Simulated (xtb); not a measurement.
C2H9InN, charge +1, singlet, at a GFN2-xTB geometry (such geometries of metal compounds can be far from the true shape). Though ALPB is asked for, xtb reports a solvation energy of 0 for this cation, so the results may lack the solvent's effect.

Input for xtb:
```
$ xtb mol.xyz --gfn 0 --chrg 1 --alpb hexane --json

# file mol.xyz
13

In     0.01029216     0.25808808     0.06989038
C      1.73797640     0.84692082    -1.26039157
H      2.61736320     0.31016744    -0.90906612
H      1.88244548     1.92293075    -1.18576466
H      1.47689291     0.55587623    -2.27634374
C     -1.69717134     0.22996896     1.54824413
H     -2.56637048    -0.17166069     1.03031352
H     -1.87885657     1.24785044     1.88771495
H     -1.40043788    -0.41034404     2.37695452
N     -0.08325956    -2.14434856    -0.57701847
H     -0.74633417    -2.31444460    -1.33208764
H     -0.36877472    -2.74357612     0.19645205
H      0.81774317    -2.49401433    -0.90078781
```

Task: Give the partial charges in atom order at the level xtb 6.7.1 with GFN0-xTB with ALPB(hexane).

Result: In1 0.49, C2 -0.53, H3 0.25, H4 0.25, H5 0.25, C6 -0.53, H7 0.25, H8 0.25, H9 0.25, N10 -1.27, H11 0.44, H12 0.44, H13 0.44

Task: Give the HOMO-LUMO gap at the level GFN0-xTB with ALPB(hexane).

Result: 2.34 eV

Task: What total energy does GFN0-xTB with ALPB(hexane) give?

Result: -11.7612 Eh
